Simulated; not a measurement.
Reaction (redistribution): `F[C@H]1C[Si@H]1[SiH3]` + `F[CH2][Zn][F]` → `[F][Zn][CH2][SiH3]` + `F[C@H]1C[Si@@H]1F`

Computed with an electronic-structure code on PBE0-D4/def2-TZVP structures; ΔE is electronic, products minus reactants. CCSD(T)/CBS adds triple-zeta CCSD(T) − MP2 to the extrapolated MP2 energy (def2 sets, frozen cores). Functionals use def2-TZVPP. B3LYP here is the variant with VWN-RPA as its local correlation; programs differ in this. Scalar relativity is left out up to krypton. Each species was taken in one conformer, which may not be the lowest.

`F[C@H]1C[Si@H]1[SiH3]`:

Z-matrix (Å, degrees):
```
C
C 1 1.511
Si 1 1.876 2 66.3
F 1 1.372 2 116.0 3 115.4
H 1 1.087 2 116.1 3 -111.9
H 2 1.085 1 117.8 3 116.2
H 2 1.087 1 114.1 3 -107.4
Si 3 2.318 1 118.4 2 101.0
H 3 1.483 1 116.0 2 -104.8
H 8 1.487 3 110.5 1 -147.5
H 8 1.486 3 110.8 1 92.1
H 8 1.485 3 107.8 1 -28.0
```

`F[CH2][Zn][F]`:

```xyz
6

F    -0.505    1.645   -0.265
C    -0.447    0.276   -0.506
Zn    0.723   -0.579    0.789
F     1.776   -1.348    1.957
H    -1.463   -0.122   -0.447
H    -0.084    0.128   -1.527
```

`[F][Zn][CH2][SiH3]`:

```xyz
9

F    -1.406   -2.304   -2.399
Zn   -0.431   -1.439   -1.228
C     0.640   -0.499    0.051
Si   -0.135    1.088    0.650
H     0.819   -1.171    0.896
H     1.609   -0.290   -0.414
H    -0.376    2.011   -0.493
H     0.728    1.793    1.638
H    -1.446    0.810    1.299
```

`F[C@H]1C[Si@@H]1F`:

Z-matrix (Å, degrees):
```
C
C 1 1.547
Si 1 1.838 2 64.9
F 1 1.371 2 116.6 3 119.0
H 1 1.089 2 113.1 3 -111.0
H 2 1.085 1 117.6 3 122.9
H 2 1.090 1 112.8 3 -103.7
F 3 1.593 1 119.7 2 -108.8
H 3 1.472 1 123.3 2 102.7
```

CCSD(T)/CBS gives -57.3 kcal/mol.

(1) Another level gave -52.0 kcal/mol. Which?
A. PBE-D4/def2-TZVPP
B. CCSD(T)/def2-TZVPP
C. PBE0/def2-TZVPP
D. B3LYP/def2-TZVPP

Largest T1 diagnostic among the species: 0.016.

Answers

(1) C. PBE0 -52.0, CCSD(T)/def2-TZVPP -56.5, PBE-D4 -48.5, B3LYP -53.6 kcal/mol.

From PBE to PBE0 (25 % exact exchange), in def2-TZVPP and without D4, ΔE moves by −3.3 kcal/mol.

Wall-clock times of runs on species here (6 to 12 atoms): PBE-D4/def2-TZVPP single point (4 runs), 2 to 3.6 s each on 2 to 4 threads; PBE0-D4/def2-TZVPP single point (4 runs), 2.5 to 4 s each on 2 to 4 threads; PBE0-D4/def2-TZVP relaxation (4 runs), 17 to 45 s each on 2 to 4 threads; PBE0-D4/def2-TZVP vibrational analysis (2 runs), 56 s to 3 min each on 2 threads; CCSD(T)/def2-TZVPP single point (2 runs), 2.9 to 3.5 min each on 2 to 4 threads. They ran on Arm Neoverse V1 or Arm Neoverse V2. The hosts were shared with other jobs. The program was a development build.
